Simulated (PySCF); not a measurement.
## `InChI=1S/C7H11BSSe/c1-8(2)6-4-5-7(9-6)10-3/h4-5H,1-3H3`

Cartesian coordinates in Å; atom numbers follow the order of the lines, from 1:
```xyz
21

C    -4.303    0.312    0.156
Se   -3.696   -0.777   -1.325
C    -1.845   -0.683   -1.000
C    -0.868   -1.300   -1.766
C     0.429   -1.047   -1.278
C     0.477   -0.246   -0.145
B     1.693    0.238    0.669
C     1.519    1.160    1.934
C     3.139   -0.216    0.217
S    -1.148    0.191    0.303
H    -5.399    0.342    0.085
H    -4.009   -0.141    1.113
H    -3.902    1.331    0.075
H    -1.091   -1.908   -2.644
H     1.333   -1.445   -1.744
H     2.016    0.694    2.804
H     2.063    2.106    1.765
H     0.485    1.406    2.217
H     3.319    0.014   -0.846
H     3.948    0.238    0.809
H     3.232   -1.312    0.308
```

Computed with PySCF, quadratic response CAM-B3LYP/def2-SVPD first hyperpolarisability, Taylor convention, gas phase. Geometry: PBE0-D3(BJ)/def2-SVP.

The calculation is non-relativistic, which matters for the atoms heavier than Zn.

Q: Give the tensor of the second harmonic β(−2ω;ω,ω) at 1907 nm in the axes of these coordinates.

A: In au, Taylor convention; rows are the first index (the induced dipole):
|  | xx | yy | zz | xy | xz | yz |
| --- | --- | --- | --- | --- | --- | --- |
| x | -1377.6 | +31.5 | -136.5 | -272.6 | -544.6 | -120.5 |
| y | -271.2 | +43.6 | -41.4 | +28.1 | -120.5 | +3.1 |
| z | -542.3 | +3.9 | +6.0 | -120.6 | -139.7 | -41.7 |

Norm of βᵢ = ⅓ Σⱼ (βᵢⱼⱼ + βⱼᵢⱼ + βⱼⱼᵢ): 1603.0 au, hyper-Rayleigh value 704.5 au.

The PySCF run behind this (21 atoms in its input) needed 3 min of wall time on one thread of Arm Neoverse V2, with a peak memory of 1.6 GiB. The host was shared, so the time is rough.
